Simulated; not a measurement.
Species: the californium ion Cf3+. Configuration: [Rn] 5f9.

All-electron calculation, scalar-relativistic Kohn-Sham, PBE, spin-polarised, spherical densities, point nucleus; open shells are filled with parallel spins first (spin-orbit coupling, left out, can overturn this in heavy ions). Program: a radial shooting solver on a logarithmic mesh with Libxc functionals.

Energy parts (eV):
part                       energy
total                  -896458.78
kinetic                1088941.14
electron-nucleus      -2298655.71
Hartree                 327664.43
exchange-correlation    -14408.63

Orbitals (lengths in bohr, moments of r in powers of bohr):
| orbital | occ. | eigenvalue (eV) | <r> | <r^4> |
|---|---|---|---|---|
| 1s down | 1 | -135865.9 | 0.01236 | 1.378e-07 |
| 1s up | 1 | -135865.9 | 0.01236 | 1.378e-07 |
| 2s up | 1 | -26060.87 | 0.05189 | 0.00001828 |
| 2s down | 1 | -26060.85 | 0.05189 | 0.00001828 |
| 2p up | 3 | -21095.71 | 0.04936 | 0.00001795 |
| 2p down | 3 | -21095.69 | 0.04936 | 0.00001794 |
| 3s up | 1 | -6732.558 | 0.1341 | 0.0006435 |
| 3s down | 1 | -6731.888 | 0.1341 | 0.0006434 |
| 3p up | 3 | -5376.145 | 0.1401 | 0.0008124 |
| 3p down | 3 | -5375.433 | 0.1400 | 0.0008123 |
| 3d up | 5 | -4322.192 | 0.1278 | 0.0006332 |
| 3d down | 5 | -4321.631 | 0.1278 | 0.0006331 |
| 4s up | 1 | -1798.780 | 0.2886 | 0.01259 |
| 4s down | 1 | -1798.354 | 0.2886 | 0.01259 |
| 4p up | 3 | -1357.418 | 0.3140 | 0.01817 |
| 4p down | 3 | -1357.070 | 0.3140 | 0.01816 |
| 4d up | 5 | -956.1736 | 0.3247 | 0.02242 |
| 4d down | 5 | -955.7828 | 0.3247 | 0.02239 |
| 4f up | 7 | -545.3571 | 0.3156 | 0.02338 |
| 4f down | 7 | -544.7217 | 0.3156 | 0.02332 |
| 5s up | 1 | -433.3420 | 0.5891 | 0.2098 |
| 5s down | 1 | -431.3014 | 0.5880 | 0.2083 |
| 5p up | 3 | -293.2584 | 0.6674 | 0.3547 |
| 5p down | 3 | -290.6247 | 0.6659 | 0.3520 |
| 5d up | 5 | -157.5451 | 0.7724 | 0.6872 |
| 5d down | 5 | -154.4534 | 0.7709 | 0.6850 |
| 6s up | 1 | -85.9574 | 1.282 | 4.796 |
| 6s down | 1 | -83.2172 | 1.291 | 4.969 |
| 6p up | 3 | -52.2573 | 1.588 | 11.78 |
| 6p down | 3 | -50.3047 | 1.610 | 12.51 |
| 5f up | 7 | -34.1243 | 1.115 | 4.456 |
| 5f down | 2 | -31.1188 | 1.138 | 5.099 |

The highest occupied level is 5f down at -31.119 eV. For comparison, the ionisation energy in NIST's Atomic Spectra Database is 37.7 eV (semi-empirical). In exact Kohn-Sham theory the highest level is minus the ionisation energy, but local and semilocal functionals leave it too shallow, through self-interaction and a potential that decays too fast; potentials with the right tail come closer.

Cost: the calculation behind this took 0.4 s on one thread (processor not recorded).
